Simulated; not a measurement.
`CCOCOC(=O)CC` + H₂ → `CCOC` + `CCC(=O)O`  (hydrogenolysis of a C–O bond)

Gas-phase electronic energies from the program, PBE0-D4/def2-TZVP geometries. CBS: MP2 limit from def2 TZ/QZ plus the TZ coupled-cluster correction, frozen cores. This one scheme is used for every species. Functionals use def2-TZVPP. One conformer a species, not always the lowest.

CCSD(T)/CBS gives -71.3 kJ/mol.

Q: Another level gave -71.5 kJ/mol. Which?
A. CAM-B3LYP-D4/def2-TZVPP
B. HF/def2-TZVPP
C. LC-ωPBE/def2-TZVPP
D. B97M-V/def2-TZVPP

A: A. CAM-B3LYP-D4 -71.5, LC-ωPBE -82.2, HF/def2-TZVPP -90.6, B97M-V -76.9 kJ/mol.

Largest T1 diagnostic among the species: 0.014.

The D4 term adds +13.3 kJ/mol with B3LYP and +8.3 kJ/mol with PBE0; it sums over pairs of atoms, weighted by their polarisabilities, and B3LYP, whose exchange is more repulsive, gets the larger term. At CCSD(T), def2-SVP lies +6.1 kJ/mol from the extrapolated value and def2-TZVPP +1.9 kJ/mol.

B3LYP here is the variant with VWN-RPA as its local correlation; programs differ in this.

CCSD(T)/CBS has its own doubt, a few kJ/mol and more with outer-core shells, so smaller differences from it don't rank the levels.

Wall-clock times of runs on species here: PBE0-D4/def2-TZVP vibrational analysis (3 runs), 0.15 s to 5.2 min each. They ran on 2 to 4 threads of Arm Neoverse V1 (where recorded). Some shared hosts; development build.
